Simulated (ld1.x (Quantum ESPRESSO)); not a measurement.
**PBE PAW dataset for neodymium, scalar-relativistic all-electron reference.**

- Element: Nd (Z = 60)
- Generator: ld1.x (Quantum ESPRESSO) 7.5
- Type: PAW
- Functional: PBE
- Relativity: scalar-relativistic
- Frozen core: [Xe]
- Valence charge: 6
- Reference configuration: 4f4 5d0 6s1.75 6p0 (charge +0.25)
- Partial waves: 6s (bound): rcut 3.35, rcutus 4.60 bohr; 6s channel at 0.55 Ry: rcut 3.35, rcutus 4.60 bohr; 6p (bound, empty): rcut 2.60, rcutus 3.55 bohr; 6p channel at 1.95 Ry: rcut 2.60, rcutus 3.55 bohr; 5d (bound, empty): rcut 2.80, rcutus 3.30 bohr; 5d channel at 2.1 Ry: rcut 2.80, rcutus 3.30 bohr; 4f (bound): rcut 0.75, rcutus 1.00 bohr; 4f channel at 3.9 Ry: rcut 0.75, rcutus 1.00 bohr
- Local potential: all-electron potential smoothed inside 1.00 bohr (lloc = -1)
- Core correction: Bessel-smoothed model core, default radius (core density twice the valence density)
- Augmentation charge: BESSEL, radius 0.55 bohr

All-electron outer shells of the reference configuration (PBE, scalar-relativistic, ld1.x):

```csv
shell,level (eV),outermost node (bohr),outermost maximum (bohr)
5s,-41.84,0.72,1.32
5p,-23.47,0.77,1.50
6s,-4.62,1.77,3.74
5d,-3.17,0.88,2.21
4f,-3.12,–,0.67
6p,-2.17,2.13,4.86
```

(1) Does the generator finish with these settings?

Results:

(1) No. ld1.x (Quantum ESPRESSO) 7.5 stopped with "compute_chi: n is too large": near the origin the numerical χ = (ε − T − V_loc)φ did not join its small-r series within 0.05 bohr.

The run behind this lasted 0.13 s of wall time on one thread (processor not recorded).
